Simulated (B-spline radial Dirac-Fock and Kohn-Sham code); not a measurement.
## The L3-M23M23 Auger spectrum of Np

System: neutral neptunium, [Rn] 5f4 7s2 7p1 (an excited configuration).

Input file task.json (cfg lists n, l and occupation; rrms is the nuclear radius in fm):

```json
{"items": [{
  "Z": 93,
  "q": 0,
  "cfg": [[1, 0, 2], [2, 0, 2], [2, 1, 6], [3, 0, 2], [3, 1, 6], [3, 2, 10], [4, 0, 2], [4, 1, 6], [4, 2, 10], [4, 3, 14], [5, 0, 2], [5, 1, 6], [5, 2, 10], [5, 3, 4], [6, 0, 2], [6, 1, 6], [7, 0, 2], [7, 1, 1]],
  "A": 237,
  "rrms": 5.7436,
  "do": ["binding", "quiet", "double"]
}]}
```

Launch: `python xray_run.py task.json out`

Level of theory: Dirac-Fock (average of configuration) total-energy differences with a finite nucleus, the Breit interaction including its frequency dependence, and self-energy and vacuum-polarisation corrections; a radial B-spline solver. The two-hole levels come from diagonalising the Coulomb interaction among the jj configurations; intensities are independent-particle Coulomb rates. Kinetic energies are from the vacuum level. Correlation and solid-state effects are left out. Open outer shells are spectators and are not coupled to the holes.

```
kinetic energy (eV)  J  leading jj holes (weight)  leading LS term (weight)  intensity (%)
             6751.2  0                M2M2 (1.00)                ³P0 (0.66)            0.0
             7694.2  2                M2M3 (1.00)                ¹D2 (0.68)           33.0
             7706.8  1                M2M3 (1.00)                ³P1 (1.00)           14.5
             8612.0  0                M3M3 (1.00)                ¹S0 (0.66)           12.4
             8636.9  2                M3M3 (1.00)                ³P2 (0.68)           40.1
```

The strongest line, by its leading LS label ³P2, lies at 8636.9 eV. The mean weight of the leading component is 1.00 in jj and 0.73 in LS coupling, so jj labels describe these levels better.

Values without a named source are computed, but for edge energies of neutral atoms, which are taken from tables.
